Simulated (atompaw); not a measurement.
**Pseudopotential generation for K: PAW (atompaw), PBE, scalar-relativistic.**

atompaw 4.2.0.5 was run on this input:

```
K 19
GGA-PBE scalarrelativistic loggrid 1500 logderivrange -5 5 251
4 4 3 0 0 0
4 0 0.5
4 1 0
3 2 0
0 0 0
c
c
v
v
c
v
v
v
3
3.00 2.90 2.10 1.90
n
n
y
0.2
n
y
0.15
y
2.2
n
custom rrkj vanderbiltortho sinc
4 0 ultrasoft
2.25
2.70
1.60
2.30
3.00
3.00
3.00
3.00
PWSCFOUT
UPFDX 0.0125d0 UPFXMIN -7.d0 UPFZMESH 19.d0
END
```

Command:

```bash
atompaw < K.input > K.log
```

The program printed (summary file):

```
[... start of the log left out ...]
         rc =    3.0079984060674043
        irc =         1095
   rc_shape =    2.9120842714003867
    rc_vloc =    2.1060236669411707
    rc_core =    1.9109061768481492
   Vloc: Non norm-conserving form with l= 4;e=   0.0000E+00
   Projector type: RRKJ pseudization + Vanderbilt ortho.
   Sinc^2 compensation charge shape zeroed at   2.9121E+00

 Number of basis functions     8
 No.   n  nodes  l      Energy         Cp coeff         Occ
  1    3    2    0   -0.2804989E+01 -0.4566927E+01  0.2000000E+01
  2    4    3    0   -0.3148091E+00 -0.5437557E+00  0.5000000E+00
  3    3    1    1   -0.1589180E+01 -0.3094900E+01  0.6000000E+01
  4    4    2    1   -0.1754912E+00 -0.3201223E+02  0.0000000E+00
  5    3    0    2   -0.1123500E+00 -0.7191584E+03  0.0000000E+00
  6  999    1    2    0.2000000E+00 -0.1543029E+02  0.0000000E+00
  7  999    0    3    0.1500000E+00  0.1339554E+03  0.0000000E+00
  8  999    1    3    0.2200000E+01  0.3974488E+01  0.0000000E+00

 Eigenvalues of overlap operator (in the basis of projectors):
    1       -4.90904227E-01
    2        1.74071344E-01
    3        2.55895256E-01
    4        1.33610705E+01
    5        3.14433073E+01
    6        4.02535516E+01
    7        8.28546785E+01
    8        1.09023858E+04

The overlap operator has at least one negative eigenvalue!
It might be not positive definite...
Program is stopping.
This probably means that your projectors are too similar
or that your PAW basis is incomplete.
Advice: try to change your input parameters (f.i. : reference energies).
```

The run stopped because the overlap operator built from these waves and projectors is not positive definite.

The run took about 5.3 s on one core of a shared server CPU.
